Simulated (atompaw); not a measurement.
**PBE PAW (atompaw) dataset for V (Z = 23), scalar-relativistic all-electron reference.**

V (Z = 23), PAW, made with atompaw 4.2.0.5 (PBE, scalar-relativistic). Core [Ar], reference 3d3 4s2 4p0. Waves: 4s (bound): rc 3.00 bohr; 4s channel at 0.05 Ry: rc 2.30 bohr; 4p (bound, empty): rc 3.00 bohr; 4p channel at 5.2 Ry: rc 3.00 bohr; 3d (bound): rc 1.75 bohr; 3d channel at 1.1 Ry: rc 1.75 bohr. Local part: bessel scheme, radius 2.10 bohr. Core correction: smooth core density matched at 2.15 bohr. Augmentation charge: sinc compensation charge, radius 2.65 bohr; PAW radius 3.00 bohr; waves and projectors: custom rrkj vanderbiltortho.

All-electron outer shells of the reference configuration (PBE, scalar-relativistic, ld1.x):

```tsv
shell	level (eV)	outermost node (bohr)	outermost maximum (bohr)
3s	-70.24	0.38	0.82
3p	-44.04	0.35	0.84
3d	-5.16	–	0.90
4s	-4.70	1.17	2.76
4p	-1.44	1.30	3.63
```

**Question.** Is a potential produced?

**Answer.** No. atompaw 4.2.0.5 stopped with "atompaw: The overlap operator has at least one negative eigenvalue!": the overlap operator built from these waves and projectors is not positive definite.

Run time: the atompaw run behind this lasted 3.4 s of wall time on one thread (processor not recorded).
